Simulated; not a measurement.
The astatine anion At-, [Rn], held by a Watson sphere: a shell of charge +1 at radius R that stands for the Madelung well of a crystal (potential energy -1/R inside, -1/r outside, in hartree with lengths in bohr). Calculated with a radial shooting solver on a logarithmic mesh with Libxc functionals: scalar-relativistic Kohn-Sham, LDA (Slater exchange, VWN5 correlation), spin-unpolarised, spherical densities, finite nucleus; Fermi nuclear charge, rms radius of each element as measured or else 0.836 A^(1/3) + 0.57 fm. Response by self-consistent Sternheimer equations with the Hartree and adiabatic LDA kernel, the relativistic mass of each level held fixed and spin-orbit coupling left out. The sphere does not respond.

| R (bohr) | e(5d) (eV) | e(6s) (eV) | e(6p) (eV) | <r> 6p (bohr) | sum of <r^2> (bohr^2) | X-ray form factor at sin(theta)/lambda = 0.3 1/angstrom | alpha (bohr^3) |
|---|---|---|---|---|---|---|---|
| 2.82 | -39.103 | -19.613 | -7.222 | 2.654 | 85.33 | 63.641 | 45.71 |
| 3.26 | -38.697 | -19.089 | -6.824 | 2.705 | 87.41 | 63.663 | 51.02 |
| 3.36 | -38.612 | -18.979 | -6.730 | 2.715 | 87.84 | 63.667 | 52.28 |
| 4 | -38.090 | -18.336 | -6.130 | 2.769 | 90.23 | 63.685 | 60.44 |
| 4.18 | -37.947 | -18.171 | -5.967 | 2.781 | 90.79 | 63.688 | 62.68 |
| 4.67 | -37.572 | -17.750 | -5.543 | 2.807 | 92.06 | 63.692 | 68.50 |
| 5.03 | -37.309 | -17.467 | -5.254 | 2.822 | 92.81 | 63.694 | 72.44 |
| 5.13 | -37.238 | -17.392 | -5.177 | 2.825 | 92.99 | 63.695 | 73.47 |
| 6.65 | -36.305 | -16.428 | -4.193 | 2.856 | 94.76 | 63.697 | 85.82 |

Cost: 9 timed runs behind this took 0.19 to 0.3 s of wall time each (median 0.24 s), on one thread (processor not recorded).
